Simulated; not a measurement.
Series GeHMe2X: PBE-D4/def2-TZVP single points on relaxed structures, gas phase. Binding counts from free atoms in the multiplicity of their measured ground term, without zero-point energy. A dash marks a value that wasn't run or was left out as unsound. The structures are stationary points that may keep the symmetry of their start. Remarks come from the PBE and PBE0 runs and from stability tests at other levels; not every state was tested. HOMO above LUMO (over both spins in singlets and doublets, within one spin in higher multiplets; at PBE or PBE0), or a gap under 0.15 eV within one spin, warns that the state may not be the lowest or that an electron is smeared out.

```csv
species,atoms,state,geometry,HOMO (eV),LUMO (eV),gap (eV),vertical IE (eV),vertical triplet (eV),binding per atom (eV),point group (within 0.1 Å),remarks
GeHMe2F (C2H7FGe),11,singlet,PBE0-D4/def2-SVP,-7.31,0.03,7.34,–,–,3.74,Cs,"gap within one spin near zero at PBE or PBE0 (+1 doublet), HOMO above LUMO (+1 doublet), gap within one spin near zero at PBE or PBE0 (triplet), HOMO above LUMO (triplet)"
GeHMe2Cl (C2H7ClGe),11,singlet,PBE0-D4/def2-SVP,-6.94,-0.44,6.50,9.95,–,3.62,Cs,"gap within one spin near zero at PBE or PBE0 (+1 doublet), gap within one spin near zero at PBE or PBE0 (triplet), HOMO above LUMO (triplet)"
GeHMe2(NCO) (C3H7GeNO),13,singlet,PBE-D4/def2-SVP,-6.64,-0.11,6.53,9.57,6.21,4.23,Cs,–
GeHMe2(SiH3) (C2H10GeSi),14,singlet,r2SCAN-D4/def2-SVP,-6.62,-0.31,6.31,9.41,5.94,3.44,–,–
GeHMe2(NHEt) (C4H13GeN),19,singlet,r2SCAN-D4/def2-SVP,-4.97,0.16,5.12,8.05,5.31,3.85,–,–
```

Question: Estimate the rows for GeHMe2Br (C2H7BrGe) (singlet, B3LYP-D4/def2-SVP geometry); GeHMe2(OiPr) (C5H14GeO) (singlet, PBE0-D4/def2-SVP geometry).

Answer: 
```csv
species,atoms,state,geometry,HOMO (eV),LUMO (eV),gap (eV),vertical IE (eV),vertical triplet (eV),binding per atom (eV),point group (within 0.1 Å),remarks
GeHMe2Br (C2H7BrGe),11,singlet,B3LYP-D4/def2-SVP,-6.61,-0.95,5.66,9.62,–,3.58,Cs,"gap within one spin near zero at PBE or PBE0 (+1 doublet), gap within one spin near zero at PBE or PBE0 (triplet), HOMO above LUMO (triplet)"
GeHMe2(OiPr) (C5H14GeO),21,singlet,PBE0-D4/def2-SVP,-5.79,0.30,6.09,8.72,6.23,3.98,–,–
```

The gap (eV) runs from 5.12 (GeHMe2(NHEt)) to 7.34 (GeHMe2F). The vertical IE (eV) runs from 8.05 (GeHMe2(NHEt)) to 9.95 (GeHMe2Cl). The vertical triplet (eV) runs from 5.31 (GeHMe2(NHEt)) to 6.23 (GeHMe2(OiPr)).

Time and hardware: 31 of the runs behind this (inputs of 11 to 21 atoms) took 1.3 to 39 s of wall time each (median 8 s), on 2 to 4 threads of various AMD EPYC, Arm Neoverse and Intel Xeon processors, plus one NVIDIA H100 GPU for 5 of the runs. Of these: PBE0-D4/def2-TZVP single point (7 runs, 11 to 21 atoms), 2.6 to 14 s each on 2 to 4 threads, plus one NVIDIA H100 GPU for one of the runs; r2SCAN-D4/def2-SVP relaxation (2 runs, 14 to 19 atoms), 21 to 27 s each on 4 threads. The times give a sense of scale, and aren't a controlled comparison. The hosts and some GPUs were shared, so the times are rough. The program was a development build.
